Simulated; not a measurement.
Consider the redistribution: `C=N[SiH2]O[SiH3]` + `[SiH3]N[SiH2]Cl` → `[SiH3]N[SiH2]O[SiH3]` + `C=N[SiH2]Cl`.

Calculated with an electronic-structure code (gas phase, PBE0-D4/def2-TZVP geometries, no zero-point term in ΔE). CCSD(T)/CBS is the MP2 limit (def2-TZVPP, def2-QZVPP) plus CCSD(T) − MP2 in def2-TZVPP, frozen cores. Functionals use def2-TZVPP. B3LYP here is the variant with VWN-RPA as its local correlation; programs differ in this. One conformer a species, not always the lowest.

Problem. Is it downhill or uphill in electronic energy at CCSD(T)/CBS, and by how much? (An estimate is asked.)

Solution. The calculation gave: Downhill: ΔE = -1.2 kcal/mol.

Problem. What do these levels give: r2SCAN-D4, B3LYP-D4, B2PLYP, PBE, MP2/def2-TZVPP, SCS-MP2/def2-TZVPP, CCSD/def2-TZVPP, CCSD(T)/def2-TZVPP, MP2/def2-QZVPP, SCS-MP2/def2-QZVPP, HF/CBS(def2), MP2/CBS(def2)? (Estimate.)

Solution. The calculation gave: r2SCAN-D4 -1.4, B3LYP-D4 -1.3, B2PLYP -0.8, PBE -1.1, MP2/def2-TZVPP -1.2, SCS-MP2/def2-TZVPP -1.0, CCSD/def2-TZVPP -0.9, CCSD(T)/def2-TZVPP -1.1, MP2/def2-QZVPP -1.2, SCS-MP2/def2-QZVPP -1.0, HF/CBS(def2) -0.2, MP2/CBS(def2) -1.3 kcal/mol.

Largest T1 diagnostic among the species: 0.013.

The D4 term adds −0.7 kcal/mol with B3LYP and −0.4 kcal/mol with PBE0; it sums over pairs of atoms, weighted by their polarisabilities, and B3LYP, whose exchange is more repulsive, gets the larger term. In def2-TZVPP, CCSD(T) changes the Hartree–Fock value by −0.9 kcal/mol (the triples alone add −0.2 kcal/mol) and MP2 changes it by −0.9 kcal/mol.

Wall times of runs on species here (8 to 14 atoms): PBE0-D4/def2-TZVPP single point (4 runs), 3.2 to 5.5 s each on 2 to 4 threads, plus one NVIDIA H100 GPU for one of the runs; PBE0-D4/def2-TZVP relaxation (4 runs), 36 s to 4 min each on 2 to 4 threads, plus one NVIDIA H100 GPU for one of the runs. They ran on AMD EPYC 7R13 or Arm Neoverse V1 (where recorded). Some hosts and some GPUs were shared, so the times are rough. The program was a development build.
